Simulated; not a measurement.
Input (HF/def2-TZVP):

Input:
```yaml
crystal:
  periodic: [false, false, false]
  atoms:
    - {symbol: B, position_ang: [0.87904249, 0.00241019, 0.00169960]}
    - {symbol: B, position_ang: [-0.87904249, -0.00241019, -0.00169960]}
    - {symbol: H, position_ang: [-0.00266327, 0.97413916, -0.00396112]}
    - {symbol: H, position_ang: [1.45447647, 0.00820186, 1.03912348]}
    - {symbol: H, position_ang: [1.45850688, -0.00021494, -1.03349131]}
    - {symbol: H, position_ang: [0.00266327, -0.97413916, 0.00396112]}
    - {symbol: H, position_ang: [-1.45850688, 0.00021494, 1.03349131]}
    - {symbol: H, position_ang: [-1.45447647, -0.00820186, -1.03912348]}
basis:
  gaussian:
    orbitals: def2-TZVP
hamiltonian:
  xc: {name: HF}
relax: {f_tol: 0.003, max_steps: 100}
```

End of the output:

```
the calculation of the forces begins
reference -1437.71181625 eV, -52.8349347312 hartree; 8, 8 occupied and 90, 90 virtual orbitals, 714 factors
relax step   1: F+E_penalty+E_count = -1437.71181625 eV  Δ(F+E_penalty+E_count) = +0.000e0 eV  max|allowed force component| = 3.428e-1 eV/Å  Δτ_max = 0.0000 Å  (28 SCF iters, accepted)
these checks for a lower state are left out or cut short: starts, cluster_reference, orbital_swaps, neighbouring_geometries, increment
integrals: 0.02 GiB planned
714 factors; their error is unknown
mean field: 0.14 GiB planned
mean field evaluation 16: about -1437.7141 eV, gradient 2.1e-1 eV
mean field -1437.71421374 eV, -52.8350228374 hartree, gradient 7.0e-6 eV, S^2 0.000000; 0 other end points of the search recorded, 0 dependent functions left out
the calculation of the forces begins
reference -1437.71421374 eV, -52.8350228374 hartree; 8, 8 occupied and 90, 90 virtual orbitals, 714 factors
relax step   2: F+E_penalty+E_count = -1437.71421374 eV  Δ(F+E_penalty+E_count) = -2.397e-3 eV  max|allowed force component| = 1.684e-1 eV/Å  Δτ_max = 0.0057 Å  (26 SCF iters, accepted)
these checks for a lower state are left out or cut short: starts, cluster_reference, orbital_swaps, neighbouring_geometries, increment
integrals: 0.02 GiB planned
714 factors; their error is unknown
mean field: 0.14 GiB planned
mean field -1437.71502187 eV, -52.8350525355 hartree, gradient 7.0e-6 eV, S^2 0.000000; 0 other end points of the search recorded, 0 dependent functions left out
the calculation of the forces begins
reference -1437.71502187 eV, -52.8350525355 hartree; 8, 8 occupied and 90, 90 virtual orbitals, 714 factors
relax step   3: F+E_penalty+E_count = -1437.71502187 eV  Δ(F+E_penalty+E_count) = -8.081e-4 eV  max|allowed force component| = 1.003e-2 eV/Å  Δτ_max = 0.0041 Å  (25 SCF iters, accepted)
these checks for a lower state are left out or cut short: starts, cluster_reference, orbital_swaps, neighbouring_geometries, increment
integrals: 0.02 GiB planned
714 factors; their error is unknown
mean field: 0.14 GiB planned
mean field evaluation 32: about -1437.7150 eV, gradient 2.1e-3 eV
mean field -1437.71503441 eV, -52.8350529962 hartree, gradient 7.0e-6 eV, S^2 0.000000; 0 other end points of the search recorded, 0 dependent functions left out
the calculation of the forces begins
reference -1437.71503441 eV, -52.8350529962 hartree; 8, 8 occupied and 90, 90 virtual orbitals, 714 factors
relax step   4: F+E_penalty+E_count = -1437.71503441 eV  Δ(F+E_penalty+E_count) = -1.254e-5 eV  max|allowed force component| = 1.559e-3 eV/Å  Δτ_max = 0.0007 Å  (26 SCF iters, accepted)
integrals: 0.02 GiB planned
714 factors; their error is unknown
mean field: 0.14 GiB planned
mean field -1437.71503441 eV, -52.8350529962 hartree, gradient 7.0e-6 eV, S^2 0.000000; 1 other end points of the search recorded, 0 dependent functions left out
the calculation of the forces begins
reference -1437.71503441 eV, -52.8350529962 hartree; 8, 8 occupied and 90, 90 virtual orbitals, 714 factors
Total energy: -1437.71503441 eV, -52.8350529962 hartree
Atom 0 at     0.888812     0.002437     0.001718 Å, force     0.000141     0.000000     0.000000 eV/Å
Atom 1 at    -0.888812    -0.002437    -0.001718 Å, force    -0.000141    -0.000000    -0.000000 eV/Å
Atom 2 at    -0.002665     0.974912    -0.003964 Å, force    -0.000004     0.001559    -0.000006 eV/Å
Atom 3 at     1.461572     0.008220     1.038692 Å, force    -0.001179    -0.000007    -0.000935 eV/Å
Atom 4 at     1.465601    -0.000194    -1.033033 Å, force    -0.001183     0.000001     0.000931 eV/Å
Atom 5 at     0.002665    -0.974912     0.003964 Å, force     0.000004    -0.001559     0.000006 eV/Å
Atom 6 at    -1.465601     0.000194     1.033033 Å, force     0.001183    -0.000001    -0.000931 eV/Å
Atom 7 at    -1.461572    -0.008220    -1.038692 Å, force     0.001179     0.000007     0.000935 eV/Å
Dipole moment:    -0.000000     0.000000     0.000000 e Å
```
